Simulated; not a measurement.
The numbers below are computed, except where a source is named.
Species: Rg102+. Configuration: [He] 2s2 2p5 (not the ground configuration).

Code: a radial shooting solver on a logarithmic mesh with Libxc functionals. Model: scalar-relativistic Kohn-Sham, BLYP, spin-unpolarised, spherical densities, point nucleus.

Energy parts (Ry):
part                        energy
total                  -54290.6480
kinetic                 82085.6993
electron-nucleus      -138270.5240
Hartree                  2353.8014
exchange-correlation     -459.6248

Orbitals (lengths in bohr, moments of r in powers of bohr; <r^-3> diverges for s and p1/2; r(90%) holds 90 % of the orbital's charge):
orbital  occ.  eigenvalue (Ry)  <r^-3>      <r^2>  r(90%)       <r>
1s          2        -14838.21       -  0.0001426  0.0189  0.009879
2s          2        -3702.757       -   0.002028  0.0649   0.04106
2p          5        -2996.805  116400   0.002083  0.0676   0.04117
3s          0        -1505.846       -    0.01195   0.150    0.1020
3p          0        -1304.272   36160    0.01373   0.162    0.1086
3d          0        -1210.137    3392    0.01099   0.149   0.09758

The highest occupied level is 2p at -40774 eV. Summed over all electrons, <r^2> = 0.01475 bohr^2, which gives a Langevin (diamagnetic) susceptibility term of -0.0117 x 10^-6 cm^3/mol.

The calculation behind this needed 0.08 s (wall time) on one thread (processor not recorded).
